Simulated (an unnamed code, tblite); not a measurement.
Cost and result up the ladder for Si(OH)2Cl2 (SiCl₂O₂H₂) (7 atoms). The state is a singlet with charge 0. Geometry: r2SCAN-D4/def2-SVP.

```xyz
7

Si    0.085   -0.064   -0.016
O    -1.376   -0.501    0.571
H    -1.411   -1.283    1.134
O     0.000    1.541   -0.310
H     0.594    1.900   -0.979
Cl    0.557   -1.065   -1.754
Cl    1.551   -0.528    1.355
```

The unnamed code on 4 threads of Intel Xeon on a shared host; xTB runs through tblite. Times are rough, summed over both states, and most runs start from the orbitals of an earlier one. PBE0-D4/def2-TZVP serves as the yardstick here, not as an exact answer. The other state is a doublet.

The xTB rows come from tblite. HOMO above LUMO, or a gap near zero within one spin, warns that the state may not be the lowest or that an electron is smeared out.

Raw xTB energies of ions are shifted by several eV.

```
                            level  functions  vertical IE (eV)  difference from PBE0-D4/def2-TZVP (eV)                                     remarks
                         GFN1-xTB         39             15.08                                    3.72                                           –
                         GFN2-xTB         37             14.93                                    3.57                                           –
                 PBE-D4/def2-TZVP        185             10.71                                   -0.64  gap within one spin near zero (+1 doublet)
                PBE0-D4/def2-TZVP        185             11.36                                    0.00                                           –
r2SCAN-D4/def2-TZVP (with forces)        185             11.02                                   -0.34                                           –
```

(1) Estimate how long each takes.

Results:

(1) PBE-D4/def2-TZVP 14 s; r2SCAN-D4/def2-TZVP (with forces) 25 s; PBE0-D4/def2-TZVP 43 s. On shared hardware such times vary by a factor of up to 3.

Wall time of the runs with 7 atoms in the input: PBE-D4/def2-TZVP single point in the unnamed code (2 runs), 4.8 to 9 s each on 4 threads; r2SCAN-D4/def2-TZVP single point in the unnamed code (2 runs), 9 to 16 s each on 4 threads; PBE0-D4/def2-TZVP single point in the unnamed code (2 runs), 7 to 36 s each on 4 threads. They ran on Intel Xeon at 2.5 GHz. Each time covers all that its run computed. The machines were shared, and the unnamed code was a development build.
